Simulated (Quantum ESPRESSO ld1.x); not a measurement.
Fr+, configuration [Hg] 6p4 6d2 (not the ground configuration).

Method: Dirac Kohn-Sham, BLYP, spin-unpolarised, spherical densities, point nucleus; open shells fill j = l - 1/2 first; computed with ld1.x of Quantum ESPRESSO 7.5.

Energy parts (hartree):
total: -24328.87
kinetic: 29032.50
electron-nucleus: -62113.61
Hartree: 9186.05
exchange-correlation: -433.81

Orbitals (lengths in bohr, moments of r in powers of bohr; r(max) is where P^2 peaks; r(90%) holds 90 % of the orbital's charge):
orbital  occ.  eigenvalue (hartree)       <r^4>  r(max)      <r^2>  r(90%)
1s1/2       2            -3720.1914   2.618e-07  0.0090  0.0003051  0.0272
2s1/2       2             -680.1881  0.00003654   0.053   0.004539  0.0968
2p1/2       2             -654.5567  0.00002125   0.039   0.003164  0.0843
2p3/2       4             -547.5786  0.00003693   0.047   0.004337  0.0969
3s1/2       2             -168.0391    0.001308   0.149    0.02936   0.236
3p1/2       2             -156.4420    0.001122   0.138    0.02654   0.227
3p3/2       4             -132.1674    0.001681   0.155    0.03276   0.251
3d3/2       4             -113.4818    0.001082   0.120    0.02477   0.226
3d5/2       6             -108.4257    0.001217   0.124    0.02644   0.233
4s1/2       2              -40.9408     0.02752   0.331     0.1384   0.502
4p1/2       2              -35.8165     0.02852   0.328     0.1392   0.507
4p3/2       4              -29.6744     0.04158   0.361     0.1684   0.557
4d3/2       4              -21.4216     0.04557   0.350     0.1710   0.572
4d5/2       6              -20.2795     0.05077   0.361     0.1807   0.588
4f5/2       6               -9.4897     0.06265   0.313     0.1839   0.618
4f7/2       8               -9.2096     0.06618   0.315     0.1892   0.626
5s1/2       2               -8.5155      0.5611   0.702     0.6295    1.06
5p1/2       2               -6.6350      0.7078   0.731     0.6996    1.13
5p3/2       4               -5.3162       1.057   0.804     0.8537    1.25
5d3/2       4               -2.6089       2.148   0.892      1.174    1.49
5d5/2       6               -2.4254       2.442   0.921      1.250    1.54
6s1/2       2               -1.4013       16.39    1.56      3.357    2.47
6p1/2       2               -0.9145       29.53    1.75      4.426    2.87
6p3/2       2               -0.7273       48.02    1.95      5.627    3.24
6d3/2       2               -0.2304       377.0    2.89      14.89    5.46
6d5/2       0               -0.2191       436.7    3.01      16.05    5.67

The highest occupied level is 6d3/2 at -6.270 eV. Summed over all electrons, <r^2> = 81.02 bohr^2, which gives a Langevin (diamagnetic) susceptibility term of -64.2 x 10^-6 cm^3/mol.

The calculation behind this took 1.6 s of wall time on one thread (processor not recorded).
